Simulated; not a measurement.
def2 core potentials replace the inner electrons of Sb. The geometry has C3v symmetry (within 0.05 Å) and had no frequency check at the DFT level, so a distortion to lower symmetry isn't ruled out.

Species: Ga7Sb7H20 nanodot (charge 0, multiplicity 1).

These are PBE-D3(BJ)/def2-SVP in values and carry that method's errors. No frequencies were computed at this level.

Input:
```yaml
crystal:
  periodic: [false, false, false]
  atoms:
    - { symbol: Sb, position_ang: [-2.2933, 0.7567, 0.7567] }
    - { symbol: Ga, position_ang: [-0.7683, -0.7683, 2.2817] }
    - { symbol: Ga, position_ang: [-0.7683, 2.2817, -0.7683] }
    - { symbol: Sb, position_ang: [0.7567, -2.2933, 0.7567] }
    - { symbol: Sb, position_ang: [0.7567, 0.7567, -2.2933] }
    - { symbol: Ga, position_ang: [2.2817, -0.7683, -0.7683] }
    - { symbol: Ga, position_ang: [-3.8183, -0.7683, -0.7683] }
    - { symbol: Sb, position_ang: [-2.2933, -2.2933, -2.2933] }
    - { symbol: Ga, position_ang: [-0.7683, -3.8183, -0.7683] }
    - { symbol: Ga, position_ang: [-0.7683, -0.7683, -3.8183] }
    - { symbol: Sb, position_ang: [0.7567, 0.7567, 3.8067] }
    - { symbol: Sb, position_ang: [0.7567, 3.8067, 0.7567] }
    - { symbol: Ga, position_ang: [2.2817, 2.2817, 2.2817] }
    - { symbol: Sb, position_ang: [3.8067, 0.7567, 0.7567] }
    - { symbol: H, position_ang: [-3.2979, 1.7613, 1.7613] }
    - { symbol: H, position_ang: [-1.6747, -1.6747, 3.1882] }
    - { symbol: H, position_ang: [-1.6747, 3.1882, -1.6747] }
    - { symbol: H, position_ang: [1.7613, -3.2979, 1.7613] }
    - { symbol: H, position_ang: [1.7613, 1.7613, -3.2979] }
    - { symbol: H, position_ang: [3.1882, -1.6747, -1.6747] }
    - { symbol: H, position_ang: [-4.7247, 0.1382, -1.6747] }
    - { symbol: H, position_ang: [-4.7247, -1.6747, 0.1382] }
    - { symbol: H, position_ang: [-3.2979, -3.2979, -3.2979] }
    - { symbol: H, position_ang: [0.1382, -4.7247, -1.6747] }
    - { symbol: H, position_ang: [-1.6747, -4.7247, 0.1382] }
    - { symbol: H, position_ang: [0.1382, -1.6747, -4.7247] }
    - { symbol: H, position_ang: [-1.6747, 0.1382, -4.7247] }
    - { symbol: H, position_ang: [-0.2479, 1.7613, 4.8113] }
    - { symbol: H, position_ang: [1.7613, -0.2479, 4.8113] }
    - { symbol: H, position_ang: [-0.2479, 4.8113, 1.7613] }
    - { symbol: H, position_ang: [1.7613, 4.8113, -0.2479] }
    - { symbol: H, position_ang: [3.1882, 3.1882, 3.1882] }
    - { symbol: H, position_ang: [4.8113, -0.2479, 1.7613] }
    - { symbol: H, position_ang: [4.8113, 1.7613, -0.2479] }
basis:
  gaussian: { orbitals: def2-svp }
hamiltonian:
  xc: pbe
  dispersion: d3bj
relax:
  max_steps: 150
  f_tol: 0.02
scf:
  lower_state_search: "off"
```

Output:

```
Functional definition: PBE
these checks for a lower state are left out or cut short: stability, starts, cluster_reference, orbital_swaps, neighbouring_geometries, increment
5857 factors; their error is unknown
mean field evaluation 1: about -412625.0278 eV, gradient 7.9e1 eV
mean field evaluation 2: about -412444.6280 eV, gradient 1.9e2 eV
mean field evaluation 4: about -412632.3355 eV, gradient 3.0e1 eV
mean field evaluation 8: about -412635.0711 eV, gradient 1.7e0 eV
mean field evaluation 16: about -412634.9100 eV, gradient 3.3e-2 eV
mean field -412634.90999652 eV, -15164.0532483845 hartree, gradient 3.7e-6 eV, S^2 0.000000; 0 other end points of the search recorded, 0 dependent functions left out
reference -412634.91009274 eV, -15164.0532519205 hartree; 199, 199 occupied and 307, 307 virtual orbitals, 5857 factors
relax step   1: F+E_penalty+E_count = -412637.03841371 eV  Δ(F+E_penalty+E_count) = +0.000e0 eV  max|allowed force component| = 9.478e-1 eV/Å  Δτ_max = 0.0000 Å  (25 SCF iters, accepted)
these checks for a lower state are left out or cut short: stability, starts, cluster_reference, orbital_swaps, neighbouring_geometries, increment
5857 factors; their error is unknown
mean field evaluation 32: about -412636.1943 eV, gradient 1.1e-1 eV
mean field -412636.19436503 eV, -15164.1004480565 hartree, gradient 3.0e-6 eV, S^2 0.000000; 0 other end points of the search recorded, 0 dependent functions left out
reference -412636.19446322 eV, -15164.1004516651 hartree; 199, 199 occupied and 307, 307 virtual orbitals, 5857 factors
relax step   2: F+E_penalty+E_count = -412638.32432793 eV  Δ(F+E_penalty+E_count) = -1.286e0 eV  max|allowed force component| = 3.195e-1 eV/Å  Δτ_max = 0.1947 Å  (25 SCF iters, accepted)
these checks for a lower state are left out or cut short: stability, starts, cluster_reference, orbital_swaps, neighbouring_geometries, increment
5857 factors; their error is unknown
mean field -412636.35865618 eV, -15164.1064856449 hartree, gradient 2.1e-6 eV, S^2 0.000000; 0 other end points of the search recorded, 0 dependent functions left out
reference -412636.35875469 eV, -15164.1064892653 hartree; 199, 199 occupied and 307, 307 virtual orbitals, 5857 factors
relax step   3: F+E_penalty+E_count = -412638.47309697 eV  Δ(F+E_penalty+E_count) = -1.488e-1 eV  max|allowed force component| = 1.324e-1 eV/Å  Δτ_max = 0.0825 Å  (20 SCF iters, accepted)
these checks for a lower state are left out or cut short: stability, starts, cluster_reference, orbital_swaps, neighbouring_geometries, increment
5857 factors; their error is unknown
mean field -412636.38988487 eV, -15164.1076332782 hartree, gradient 9.0e-7 eV, S^2 0.000000; 0 other end points of the search recorded, 0 dependent functions left out
reference -412636.38998340 eV, -15164.1076368990 hartree; 199, 199 occupied and 307, 307 virtual orbitals, 5857 factors
relax step   4: F+E_penalty+E_count = -412638.49565850 eV  Δ(F+E_penalty+E_count) = -2.256e-2 eV  max|allowed force component| = 5.084e-2 eV/Å  Δτ_max = 0.0654 Å  (20 SCF iters, accepted)
these checks for a lower state are left out or cut short: stability, starts, cluster_reference, orbital_swaps, neighbouring_geometries, increment
5857 factors; their error is unknown
mean field -412636.38612391 eV, -15164.1074950657 hartree, gradient 9.9e-7 eV, S^2 0.000000; 0 other end points of the search recorded, 0 dependent functions left out
reference -412636.38622200 eV, -15164.1074986703 hartree; 199, 199 occupied and 307, 307 virtual orbitals, 5857 factors
relax step   5: F+E_penalty+E_count = -412638.49734812 eV  Δ(F+E_penalty+E_count) = -1.690e-3 eV  max|allowed force component| = 9.495e-2 eV/Å  Δτ_max = 0.0923 Å  (20 SCF iters, accepted)
these checks for a lower state are left out or cut short: stability, starts, cluster_reference, orbital_swaps, neighbouring_geometries, increment
5857 factors; their error is unknown
mean field evaluation 64: about -412636.3906 eV, gradient 1.3e-1 eV
mean field -412636.39068894 eV, -15164.1076628271 hartree, gradient 1.7e-6 eV, S^2 0.000000; 0 other end points of the search recorded, 0 dependent functions left out
reference -412636.39078712 eV, -15164.1076664352 hartree; 199, 199 occupied and 307, 307 virtual orbitals, 5857 factors
relax step   6: F+E_penalty+E_count = -412638.50010743 eV  Δ(F+E_penalty+E_count) = -2.759e-3 eV  max|allowed force component| = 4.641e-2 eV/Å  Δτ_max = 0.0789 Å  (20 SCF iters, accepted)
these checks for a lower state are left out or cut short: stability, starts, cluster_reference, orbital_swaps, neighbouring_geometries, increment
5857 factors; their error is unknown
mean field -412636.39789833 eV, -15164.1079277676 hartree, gradient 9.6e-7 eV, S^2 0.000000; 0 other end points of the search recorded, 0 dependent functions left out
reference -412636.39799645 eV, -15164.1079313734 hartree; 199, 199 occupied and 307, 307 virtual orbitals, 5857 factors
relax step   7: F+E_penalty+E_count = -412638.50554144 eV  Δ(F+E_penalty+E_count) = -5.434e-3 eV  max|allowed force component| = 2.345e-2 eV/Å  Δτ_max = 0.0473 Å  (20 SCF iters, accepted)
these checks for a lower state are left out or cut short: stability, starts, cluster_reference, orbital_swaps, neighbouring_geometries, increment
5857 factors; their error is unknown
mean field -412636.39825727 eV, -15164.1079409582 hartree, gradient 2.9e-6 eV, S^2 0.000000; 0 other end points of the search recorded, 0 dependent functions left out
reference -412636.39835538 eV, -15164.1079445636 hartree; 199, 199 occupied and 307, 307 virtual orbitals, 5857 factors
relax step   8: F+E_penalty+E_count = -412638.50720929 eV  Δ(F+E_penalty+E_count) = -1.668e-3 eV  max|allowed force component| = 1.152e-2 eV/Å  Δτ_max = 0.0227 Å  (21 SCF iters, accepted)
Total energy: -412638.50730740 eV, -15164.1854471210 hartree
Atom 0 at    -2.323551     0.659883     0.659883 Å, force    -0.000615    -0.011116    -0.011116 eV/Å
Atom 1 at    -0.882228    -0.881889     2.268579 Å, force     0.005153     0.005084    -0.002519 eV/Å
Atom 2 at    -0.882228     2.268579    -0.881889 Å, force     0.005153    -0.002519     0.005084 eV/Å
Atom 3 at     0.659648    -2.323326     0.659967 Å, force    -0.011477    -0.000788    -0.011450 eV/Å
Atom 4 at     0.659648     0.659967    -2.323326 Å, force    -0.011477    -0.011450    -0.000788 eV/Å
Atom 5 at     2.268240    -0.882289    -0.882289 Å, force    -0.002411     0.005247     0.005247 eV/Å
Atom 6 at    -4.075986    -0.840896    -0.840896 Å, force    -0.003079     0.011335     0.011335 eV/Å
Atom 7 at    -2.208615    -2.208456    -2.208456 Å, force     0.001408     0.001353     0.001353 eV/Å
Atom 8 at    -0.840771    -4.075829    -0.841221 Å, force     0.011354    -0.003116     0.011523 eV/Å
Atom 9 at    -0.840771    -0.841221    -4.075829 Å, force     0.011354     0.011523    -0.003116 eV/Å
Atom 10 at     0.776607     0.776462     3.661486 Å, force    -0.002592    -0.001838     0.001495 eV/Å
Atom 11 at     0.776607     3.661486     0.776462 Å, force    -0.002592     0.001495    -0.001838 eV/Å
Atom 12 at     2.469512     2.469372     2.469372 Å, force    -0.003734    -0.003855    -0.003855 eV/Å
Atom 13 at     3.661247     0.776364     0.776364 Å, force     0.002073    -0.002326    -0.002326 eV/Å
Atom 14 at    -3.133992     1.734208     1.734208 Å, force    -0.001133     0.003091     0.003091 eV/Å
Atom 15 at    -1.680134    -1.679905     3.373777 Å, force    -0.000304    -0.000275     0.000754 eV/Å
Atom 16 at    -1.680134     3.373777    -1.679905 Å, force    -0.000304     0.000754    -0.000275 eV/Å
Atom 17 at     1.734015    -3.133733     1.734269 Å, force     0.003140    -0.001063     0.003049 eV/Å
Atom 18 at     1.734015     1.734269    -3.133733 Å, force     0.003140     0.003049    -0.001063 eV/Å
Atom 19 at     3.373362    -1.680305    -1.680305 Å, force     0.000703    -0.000243    -0.000243 eV/Å
Atom 20 at    -4.794381     0.224696    -1.759886 Å, force     0.001404    -0.004593    -0.001526 eV/Å
Atom 21 at    -4.794381    -1.759886     0.224696 Å, force     0.001404    -0.001526    -0.004593 eV/Å
Atom 22 at    -3.202501    -3.202268    -3.202268 Å, force    -0.000662    -0.000713    -0.000713 eV/Å
Atom 23 at     0.225139    -4.793667    -1.760283 Å, force    -0.004589     0.001457    -0.001575 eV/Å
Atom 24 at    -1.759553    -4.794722     0.224200 Å, force    -0.001552     0.001271    -0.004655 eV/Å
Atom 25 at     0.225139    -1.760283    -4.793667 Å, force    -0.004589    -0.001575     0.001457 eV/Å
Atom 26 at    -1.759553     0.224200    -4.794722 Å, force    -0.001552    -0.004655     0.001271 eV/Å
Atom 27 at    -0.079150     1.729798     4.807956 Å, force     0.001072    -0.003840     0.007003 eV/Å
Atom 28 at     1.729608    -0.079581     4.808029 Å, force    -0.003646     0.001218     0.006838 eV/Å
Atom 29 at    -0.079150     4.807956     1.729798 Å, force     0.001072     0.007003    -0.003840 eV/Å
Atom 30 at     1.729608     4.808029    -0.079581 Å, force    -0.003646     0.006838     0.001218 eV/Å
Atom 31 at     3.378738     3.378640     3.378640 Å, force    -0.002411    -0.002534    -0.002534 eV/Å
Atom 32 at     4.807774    -0.079435     1.729605 Å, force     0.006968     0.001067    -0.003758 eV/Å
Atom 33 at     4.807774     1.729605    -0.079435 Å, force     0.006968    -0.003758     0.001067 eV/Å
Dipole moment:     1.093775     1.094108     1.094108 e Å
Checks for a lower state left out: stability, starts, cluster_reference, orbital_swaps, neighbouring_geometries, increment
```

Cost: very roughly 6 core-minutes.
